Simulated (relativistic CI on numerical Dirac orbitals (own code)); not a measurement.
**Fm23+: sensitivity of the levels to the model**

Base calculation: Dirac-Coulomb-Breit CI, orbitals from a KLI potential per configuration, QED by a radiative potential, unscaled Slater integrals.

Configurations in the expansion (outside the closed core [Kr] 4d10): 4f¹⁴5s²5p⁶5d⁹, 4f¹⁴5s²5p⁶5d⁸5f, 4f¹⁴5s²5p⁵5d¹⁰, 4f¹⁴5s²5p⁶5d⁸6s, 4f¹⁴5s²5p⁶5d⁸5g, 4f¹⁴5s5p⁶5d¹⁰, 4f¹⁴5s²5p⁵5d⁹5f, 4f¹⁴5s²5p⁶5d⁸6p, 4f¹⁴5s²5p⁶5d⁷5f6s, 4f¹⁴5s²5p⁶5d⁷6s6p, 4f¹⁴5s²5p⁶5d⁸6d, 4f¹⁴5s²5p⁵5d⁹5g, 4f¹⁴5s5p⁶5d⁹5f, 4f¹⁴5s²5p⁵5d⁹6s, 4f¹⁴5s²5p⁶5d⁸7s, 4f¹⁴5s²5p⁶5d⁷5f5g, 4f¹⁴5s²5p⁶5d⁸6f, 4f¹⁴5s²5p⁶5d⁸7p, 4f¹⁴5s²5p⁶5d⁸7f, 4f¹⁴5s²5p⁵5d⁹6d, 4f¹⁴5s²5p⁶5d⁸8p, 4f¹³5s²5p⁶5d¹⁰, 4f¹⁴5s5p⁶5d⁸6s6p, 4f¹⁴5s²5p⁶5d⁷6s², 4f¹⁴5s²5p⁶5d⁶5f6s², 4f¹⁴5s²5p⁶5d⁶5g6s², 4f¹⁴5s²5p⁵5d⁷5f6s², 4f¹⁴5p⁶5d¹⁰6s, 4f¹⁴5p⁵5d¹⁰5f6s. Double excitations out of closed p, d and f shells are left out; levels of such configurations are missing from the list, as are those of other unlisted configurations, and high levels can miss mixing partners.

Variants: (1) valence Slater integrals scaled by 0.9. Shifts of the energy above 4f¹⁴5s²5p⁶5d⁹ ²D5/2, in cm⁻¹, for the lowest level and the first level of each name with at least 55 % of one term (blank where a level changes its place among those of its configuration and J or its character, or is not in the variant):

```
                  Level     Base   Δ(1)
    4f¹⁴5s²5p⁶5d⁹ ²D5/2        0      0
    4f¹⁴5s²5p⁶5d⁹ ²D3/2   138805   -323
  4f¹⁴5s²5p⁵5d¹⁰ ²P°3/2  1126200  +9874
  4f¹⁴5s²5p⁶5d⁸6s ⁴F9/2  1147058   +302
  4f¹⁴5s²5p⁶5d⁸6s ²F7/2  1161533  -1135
4f¹⁴5s²5p⁶5d⁸5f ⁴I°15/2  1192686  +4250
4f¹⁴5s²5p⁶5d⁸5f ⁴H°13/2  1202106  +3465
 4f¹⁴5s²5p⁶5d⁸5f ⁴F°3/2  1281746  +6173
  4f¹⁴5s²5p⁶5d⁸6s ⁴F7/2  1284479   +173
  4f¹⁴5s²5p⁶5d⁸6s ⁴F5/2  1286382   +135
  4f¹⁴5s²5p⁶5d⁸6s ⁴P3/2  1304511  -1633
4f¹⁴5s²5p⁶5d⁸5f ⁴I°11/2  1307844  +3583
  4f¹⁴5s²5p⁶5d⁸6s ²P3/2  1316828  -2891
  4f¹⁴5s²5p⁶5d⁸6s ²G9/2  1318406  -3278
```

At this charge energies of transitions that change n are usually good to better than 1 %, and those within a shell (Δn = 0) to a few per cent.

Ionisation energy from the two ground configurations alone: base 647.217 eV; valence Slater integrals scaled by 0.9 647.391 eV. The NIST ASD value (theoretical) is 647 eV.

LS names give the leading component of a level, which can be under half, so a name can repeat, a term be missing and a line seem to break the LS rules.

Cost: two timed runs behind this took 10 s of wall time each, on one thread of Arm Neoverse V2. The hosts were shared, so the times are rough.
